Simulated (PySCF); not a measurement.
Calculated NMR data

Computed data (PySCF 2.14.0 with density-fitted response routines): GFN2-xTB structure, shieldings: GIAO PBE0/pcSseg-1. Fast rotation and ring inversion assumed for equivalent nuclei, no solvent, single conformer, no relativistic terms.

δ = σ(ref) − σ, references computed at the same level: TMS for $^{1}$H, $^{13}$C. Splittings of carbon signals by F and P are missing where no couplings were computed. Where no couplings were computed, multiplicities follow the n + 1 count of equivalent neighbours, and m marks all less simple cases (inequivalent or close neighbours, rings, F or P nearby). Shifts are as computed. Against solution values, carbons near 30 ppm lie about +3 ppm off and those near 130 ppm about +5 ppm. Of 1211 compounds with measured shifts, 218 miss one by over three times the rms of a fit or turn the order of signals round; such compounds aren't used in these exercises.

Compound 1 (C3H10OSi3). $^{1}$H NMR (400 MHz, computed): δ 9.78 (s, 1H), 7.40 (br s, 1H), 6.96 (br s, 1H), 4.01 (sept, 1H), 3.60 (d, 6H). $^{13}$C{$^{1}$H} NMR (computed): δ 203.7, 159.3, 154.4. Structure: SMILES C=C(C=O)[SiH]([SiH3])[SiH3].

Compound 2 (C5H11OP). $^{1}$H NMR (400 MHz, computed): δ 7.04 (m, 1H), 1.86 (m, 1H), 1.23 (d, 3H), 1.21 (d, 3H), 1.11 (m, 1H), 0.89 (m, 1H), 0.67 (m, 1H). $^{13}$C{$^{1}$H} NMR (computed): δ 31.5, 31.2, 26.7, 23.0, 14.4. Structure: `CC(C)[C@@H]1C[P@@H]1=O`.

Time and hardware: of two timed runs behind this (PBE0/pcSseg-1 NMR shielding; inputs of 17 to 18 atoms), the shorter needed 26 s of wall time and the longer 1.8 min, on one thread of Arm Neoverse V2 or Intel Xeon at 2.5 GHz. The hosts were shared, so the times are rough.
